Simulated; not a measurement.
Series: Si29H36 with surface Si-H replaced by Si-NH2. Gas-phase values, no solvent. Each species was relaxed from one start; no search for lower structures was made at this level. All members: neutral, multiplicity 1. Level: PBE-D3(BJ)/def2-SVP.  Orbital energies are measured against the vacuum level.

```
species                                                         k (number of NH2 groups)  HOMO (eV)
--------------------------------------------------------------  ------------------------  ---------
Si29H36 nanodot                                                                        0   withheld
Si29H35(NH2)1 nanodot, groups spread as far apart as possible                          1      -5.64
Si29H34(NH2)2 nanodot, groups spread as far apart as possible                          2      -5.52
Si29H32(NH2)4 nanodot, groups spread as far apart as possible                          4      -5.44
Si29H30(NH2)6 nanodot, groups spread as far apart as possible                          6      -5.11
Si29H27(NH2)9 nanodot, groups spread as far apart as possible                          9      -4.95
Si29H24(NH2)12 nanodot, groups spread as far apart as possible                        12      -4.87
```

Task: Fit HOMO = a + b·x to the 6 complete rows by least squares, with x = k, the number of NH2 groups. Give a, b and the rms residual, and predict the withheld value.

Result: Means of the 6 rows: x̄ = 5.6667, ȳ = -5.255 eV. Σ(x − x̄)² = 89.333 and Σ(x − x̄)(y − ȳ) = 6.58, so b = 0.074 and a = ȳ − b·x̄ = -5.674 eV. The rms residual is 0.071 eV. At x = 0 the line gives -5.67 eV, outside the range of the fitted rows. The run for Si29H36 nanodot gave -6.21 eV, so the line is off by 0.54 eV, more than twice the rms residual.

Codes: unnamed code.
